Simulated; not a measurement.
Values are calculated unless marked as measured or tabulated.
Polarisability of the seaborgium ion Sg2+, [Rn] 5f14 6d3 7s1, at imaginary frequency. Level of theory: non-relativistic Kohn-Sham, LB94 model potential, spin-polarised, spherical densities, point nucleus; open shells are filled with parallel spins first (spin-orbit coupling, left out, can overturn this in heavy ions); relativity is left out, which matters for an element this heavy (a radial shooting solver on a logarithmic mesh with Libxc functionals). Response by self-consistent Sternheimer equations with the Hartree and adiabatic LDA kernel.

| w (hartree) | alpha1(iw) (bohr^3) |
|---|---|
| 0.00266 | 33.04 |
| 0.0143 | 32.91 |
| 0.0360 | 32.23 |
| 0.0697 | 30.24 |
| 0.118 | 26.39 |
| 0.186 | 21.16 |
| 0.280 | 15.95 |
| 0.413 | 11.69 |
| 0.605 | 8.470 |
| 0.892 | 5.978 |
| 1.35 | 3.980 |
| 2.12 | 2.397 |
| 3.59 | 1.249 |
| 6.94 | 0.5081 |
| 17.5 | 0.1203 |

Static values: alpha1 = 33.05 bohr^3 (4.897 angstrom^3; uncoupled 52.95). C6 = 253.3, triple-dipole C9 = 5394 atomic units. One-pole (London) frequency 4 C6 / (3 alpha1^2) = 0.309 hartree, against 0.834 for minus the highest occupied eigenvalue.

Cost: the run behind this took 3.6 s of wall time on one thread (processor not recorded).
